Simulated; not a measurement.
Steps of a relaxation of C6H9N (`N#CC1CCCC1`) with RKS PBE-D4/def2-SVP.

```sh
$ dft run in.yaml --threads 2 --pin off --events-out ev --progress --plain --max-ram 32768MiB --backend cpu
```

```yaml
crystal:
  periodic: [false, false, false]
  atoms:
    - {symbol: N, position_ang: [1.284100, -2.821000, 0.561800]}
    - {symbol: C, position_ang: [0.898800, -1.685700, 0.749700]}
    - {symbol: C, position_ang: [0.447500, -0.293200, 0.992900]}
    - {symbol: C, position_ang: [1.157800, 0.687800, -0.007700]}
    - {symbol: C, position_ang: [0.173400, 0.590600, -1.244300]}
    - {symbol: C, position_ang: [-1.178900, 0.109100, -0.720000]}
    - {symbol: C, position_ang: [-0.992100, -0.106400, 0.790800]}
    - {symbol: H, position_ang: [0.800500, -0.002500, 2.022300]}
    - {symbol: H, position_ang: [2.129600, 0.473100, -0.216100]}
    - {symbol: H, position_ang: [1.051300, 1.697300, 0.425300]}
    - {symbol: H, position_ang: [0.072400, 1.571800, -1.698000]}
    - {symbol: H, position_ang: [0.597300, -0.096800, -1.946400]}
    - {symbol: H, position_ang: [-1.478600, -0.828400, -1.223700]}
    - {symbol: H, position_ang: [-2.011800, 0.810200, -0.923500]}
    - {symbol: H, position_ang: [-1.625200, -0.960400, 1.156300]}
    - {symbol: H, position_ang: [-1.348900, 0.831800, 1.324900]}
basis:
  gaussian: {orbitals: def2-SVP}
hamiltonian: {xc: pbe, dispersion: d4}
relax: {f_tol: 0.03, max_steps: 200}
```

Positions (Å) and forces (eV/Å) along the path, 6 of 6 steps:

```xyz
16
step=1 energy=-7842.2318 eV
N     1.284   -2.821    0.562   -1.352    3.905    0.591
C     0.899   -1.686    0.750    1.220   -3.510   -0.450
C     0.448   -0.293    0.993    3.090   -0.294    0.839
C     1.158    0.688   -0.008   -5.201    0.461    0.262
C     0.173    0.591   -1.244    0.621    0.727    1.225
C    -1.179    0.109   -0.720   -0.405   -0.287   -0.139
C    -0.992   -0.106    0.791   -2.771    0.583    0.183
H     0.800   -0.003    2.022   -0.264   -0.418   -0.220
H     2.130    0.473   -0.216    3.517   -0.810   -0.694
H     1.051    1.697    0.425    0.250    0.151    0.127
H     0.072    1.572   -1.698    0.113    0.567   -0.570
H     0.597   -0.097   -1.946    0.390   -0.749   -1.039
H    -1.479   -0.828   -1.224    0.045   -0.181    0.013
H    -2.012    0.810   -0.923    0.066    0.115    0.007
H    -1.625   -0.960    1.156    0.330    0.435    0.042
H    -1.349    0.832    1.325    0.350   -0.697   -0.177
16
step=2 energy=-7842.6706 eV
N     1.261   -2.780    0.535   -0.056    0.105   -0.014
C     0.903   -1.684    0.750   -0.034    0.054    0.045
C     0.469   -0.300    1.024    1.280   -0.097   -0.072
C     1.105    0.694   -0.005   -1.199    0.045   -0.040
C     0.178    0.609   -1.268    0.362    0.051    0.958
C    -1.174    0.099   -0.726   -0.420   -0.138   -0.043
C    -1.006   -0.095    0.802   -1.282    0.173    0.032
H     0.798   -0.068    2.068   -0.114   -0.023   -0.211
H     2.138    0.466   -0.224    0.908   -0.082   -0.113
H     1.031    1.702    0.447    0.133    0.058   -0.006
H     0.092    1.591   -1.760    0.042    0.135   -0.126
H     0.605   -0.098   -1.989    0.112   -0.197   -0.300
H    -1.452   -0.859   -1.210    0.037   -0.028    0.041
H    -2.008    0.796   -0.946   -0.005    0.010    0.017
H    -1.632   -0.924    1.201    0.085    0.106   -0.052
H    -1.329    0.827    1.346    0.151   -0.173   -0.118
16
step=3 energy=-7842.7293 eV
N     1.243   -2.768    0.493    0.104   -0.408   -0.115
C     0.900   -1.676    0.723   -0.149    0.452    0.107
C     0.482   -0.297    1.011    0.320   -0.032    0.084
C     1.107    0.707    0.002   -0.303   -0.186   -0.024
C     0.184    0.598   -1.238    0.130    0.104   -0.040
C    -1.194    0.085   -0.725    0.015    0.004    0.073
C    -1.031   -0.087    0.803   -0.219   -0.007   -0.032
H     0.803   -0.080    2.053   -0.054    0.007    0.010
H     2.171    0.490   -0.216   -0.024    0.047    0.016
H     1.043    1.719    0.454    0.037   -0.003   -0.003
H     0.109    1.577   -1.752   -0.023   -0.034   -0.051
H     0.616   -0.116   -1.967   -0.020    0.012   -0.013
H    -1.452   -0.886   -1.195    0.048    0.033    0.006
H    -2.026    0.778   -0.961    0.033    0.000   -0.015
H    -1.651   -0.906    1.219    0.051   -0.025    0.006
H    -1.327    0.838    1.339    0.054    0.036   -0.009
16
step=4 energy=-7842.7360 eV
N     1.228   -2.774    0.477   -0.019   -0.023   -0.032
C     0.894   -1.677    0.719    0.017    0.026    0.035
C     0.488   -0.298    1.017    0.020    0.006   -0.029
C     1.096    0.707    0.004    0.064   -0.057   -0.017
C     0.186    0.600   -1.240    0.025    0.007   -0.020
C    -1.189    0.084   -0.722   -0.019   -0.005    0.025
C    -1.032   -0.085    0.807   -0.030   -0.017   -0.029
H     0.804   -0.084    2.059   -0.011    0.017    0.011
H     2.165    0.504   -0.211   -0.055    0.038    0.018
H     1.032    1.718    0.456    0.001    0.002    0.007
H     0.108    1.573   -1.765   -0.004   -0.024    0.009
H     0.618   -0.117   -1.968   -0.018    0.016    0.023
H    -1.437   -0.890   -1.190    0.005    0.008    0.005
H    -2.022    0.773   -0.966    0.004   -0.007   -0.003
H    -1.647   -0.903    1.228    0.006   -0.013   -0.003
H    -1.316    0.846    1.339    0.014    0.027    0.001
16
step=5 energy=-7842.7368 eV
N     1.216   -2.772    0.462    0.000   -0.036   -0.017
C     0.894   -1.675    0.718   -0.007    0.027    0.004
C     0.490   -0.297    1.018    0.018   -0.001   -0.001
C     1.097    0.708    0.005    0.026   -0.019   -0.008
C     0.188    0.598   -1.239    0.010    0.002   -0.009
C    -1.188    0.082   -0.721   -0.005   -0.006    0.011
C    -1.031   -0.085    0.808   -0.021   -0.002   -0.015
H     0.804   -0.082    2.061   -0.010    0.018    0.000
H     2.167    0.512   -0.208   -0.031    0.013    0.011
H     1.028    1.719    0.457   -0.002    0.002    0.005
H     0.108    1.569   -1.766    0.000   -0.012    0.006
H     0.620   -0.121   -1.965   -0.008    0.007    0.012
H    -1.434   -0.893   -1.187    0.004    0.003    0.004
H    -2.021    0.769   -0.967    0.004   -0.003    0.000
H    -1.647   -0.901    1.231    0.011   -0.010   -0.002
H    -1.314    0.848    1.338    0.010    0.016    0.000
16
step=6 energy=-7842.7372 eV
N     1.202   -2.772    0.445   -0.001   -0.001    0.001
C     0.892   -1.674    0.714   -0.003    0.006   -0.002
C     0.491   -0.296    1.019   -0.004    0.010    0.002
C     1.097    0.710    0.007   -0.002   -0.006   -0.001
C     0.190    0.595   -1.238    0.001    0.000    0.003
C    -1.186    0.079   -0.719    0.002   -0.001    0.002
C    -1.030   -0.083    0.809    0.005   -0.003   -0.002
H     0.804   -0.079    2.063    0.001   -0.005   -0.002
H     2.167    0.519   -0.204    0.003    0.004   -0.003
H     1.023    1.721    0.458   -0.003   -0.002    0.002
H     0.109    1.564   -1.769    0.000   -0.001    0.000
H     0.622   -0.126   -1.960    0.000    0.000    0.000
H    -1.430   -0.897   -1.184    0.000   -0.001    0.001
H    -2.020    0.764   -0.969    0.001    0.000    0.000
H    -1.643   -0.901    1.234   -0.004   -0.001    0.001
H    -1.311    0.852    1.337    0.004    0.000   -0.001
```

It took 28 s on 2 threads of an AMD EPYC 7R13 on a shared host, with 0.23 GiB of host memory at the peak.
